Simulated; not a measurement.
Polarisability of the americium ion Am2+, [Rn] 5f7, at imaginary frequency. All-electron calculation, scalar-relativistic Kohn-Sham, LB94 model potential, spin-unpolarised, spherical densities, finite nucleus; Fermi nuclear charge, rms radius 5.9048 fm. Program: a radial shooting solver on a logarithmic mesh with Libxc functionals. Response by self-consistent Sternheimer equations with the Hartree and adiabatic LDA kernel, the relativistic mass of each level held fixed and spin-orbit coupling left out.

w (hartree),alpha1(iw) (bohr^3)
0.00266,13.61
0.0143,13.58
0.0360,13.38
0.0697,12.85
0.118,11.87
0.186,10.66
0.280,9.493
0.413,8.394
0.605,7.195
0.892,5.749
1.35,4.110
2.12,2.537
3.59,1.298
6.94,0.4959
17.5,0.1120

Static values: alpha1 = 13.61 bohr^3 (2.018 angstrom^3; uncoupled 36.04).

Run time: the calculation behind this needed 2 s of wall time on one thread (processor not recorded).
